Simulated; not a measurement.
Reaction (redistribution): `CO[SiH](F)N=C=O` + `C[O][GeH3]` → `CO[SiH](F)OC` + `O=C=[N][GeH3]`

Computed with an electronic-structure code on PBE0-D4/def2-TZVP structures; ΔE is electronic, products minus reactants. CBS: MP2 limit from def2 TZ/QZ plus the TZ coupled-cluster correction, frozen cores. DFT in def2-TZVPP. HSE06 is defined as in plane-wave codes. For Ge outer-core shells are correlated without core-valence functions, which leaves a few kJ/mol of doubt a bond. Scalar relativity is left out up to krypton. Each species was taken in one conformer, which may not be the lowest.

```tsv
level	ΔE (kcal/mol)	difference from CCSD(T)/CBS
LDA (SPW92)	-6.2	1.1
revPBE-D4	-5.7	1.6
r2SCAN-D4	-6.4	0.9
PBE0-D4	-6.7	0.6
HSE06-D4	-6.7	0.6
CAM-B3LYP-D4	-7.2	0.1
ωB97X-V	-7.2	0.1
ωB97M-V	-7.2	0.1
r2SCAN	-6.5	0.8
HSE06	-6.7	0.6
BHLYP	-7.6	-0.3
MP2/def2-SVP	-6.1	1.2
SCS-MP2/def2-TZVPP	-7.4	-0.1
CCSD(T)/def2-TZVPP	-7.4	-0.1
SCS-MP2/def2-QZVPP	-7.4	-0.1
MP2/CBS(def2)	-7.1	0.2
CCSD(T)/CBS	-7.3	0
```

Largest T1 diagnostic among the species: 0.015.

From PBE to PBE0 (25 % exact exchange), in def2-TZVPP and without D4, ΔE moves by −0.9 kcal/mol. In def2-TZVPP, CCSD(T) changes the Hartree–Fock value by +1.1 kcal/mol (the triples alone add +0.2 kcal/mol) and MP2 changes it by +1.3 kcal/mol.

CCSD(T)/CBS has its own doubt, a few kJ/mol and more with outer-core shells, so smaller differences from it don't rank the levels.

Wall-clock times of runs on species here (7 to 11 atoms): HSE06-D4/def2-TZVPP single point, 2 s on 2 threads; PBE0-D4/def2-TZVP vibrational analysis (3 runs), 64 to 85 s each on 2 threads, plus one NVIDIA H100 GPU for one of the runs. The processor was AMD EPYC 7R13 (where recorded). Some hosts and some GPUs were shared with other jobs. The program was a development build.
